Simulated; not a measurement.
Values are calculated unless marked as measured or tabulated.
Species: Fm2+. Configuration: [Rn] 5f11.75 6f0.25 (fractional occupations, a model configuration). Level of theory: Dirac Kohn-Sham, BLYP, spin-unpolarised, spherical densities, finite nucleus; open shells fill j = l - 1/2 first; Fermi nuclear charge, rms radius 5.89 fm (estimated from 0.836 A^(1/3) + 0.57 fm) (a radial shooting solver on a logarithmic mesh with Libxc functionals).

Normalised radial functions P(r) = r R(r) (large component), r in bohr:

r,6p3/2,6f5/2,6f7/2
0.001175,0.0022,0.0000,0.0000
0.001645,0.0040,0.0000,0.0000
0.00232,0.0073,0.0000,0.0000
0.003247,0.0130,0.0000,0.0000
0.004543,0.0227,0.0000,0.0000
0.006409,0.0389,0.0000,0.0000
0.008968,0.0635,0.0000,0.0000
0.01265,0.0984,0.0001,0.0000
0.0177,0.1378,0.0002,0.0002
0.02477,0.1669,0.0006,0.0005
0.03494,0.1535,0.0017,0.0016
0.04889,0.0618,0.0047,0.0045
0.06897,-0.1059,0.0115,0.0114
0.09651,-0.2279,0.0240,0.0244
0.1351,-0.1274,0.0413,0.0428
0.1905,0.1906,0.0537,0.0570
0.2666,0.3036,0.0420,0.0462
0.373,-0.0788,-0.0040,-0.0011
0.5262,-0.4668,-0.0657,-0.0671
0.7363,-0.1426,-0.0970,-0.1034
1.039,0.5941,-0.0761,-0.0856
1.453,0.9116,-0.0156,-0.0257
2.034,0.6831,0.0734,0.0640
2.869,0.2923,0.1973,0.1893
4.015,0.0697,0.3343,0.3290
5.618,0.0075,0.4183,0.4172
7.924,0.0002,0.3587,0.3614
11.09,0.0000,0.1736,0.1765
15.64,0.0000,0.0359,0.0369
21.89,0.0000,0.0025,0.0026

6p3/2: eigenvalue -38.200 eV, 4 radial nodes at r = 0.0561, 0.157, 0.355, 0.788 bohr, <r> = 1.67 bohr, 90 % of the charge inside 2.42 bohr. 6f5/2: eigenvalue -4.986 eV, 2 radial nodes at r = 0.365, 1.56 bohr, <r> = 6.72 bohr, 90 % of the charge inside 9.85 bohr. 6f7/2 (empty): eigenvalue -4.965 eV, 2 radial nodes at r = 0.371, 1.62 bohr, <r> = 6.77 bohr, 90 % of the charge inside 9.90 bohr.

Run time: the calculation behind this took 0.21 s of wall time on one thread (processor not recorded).
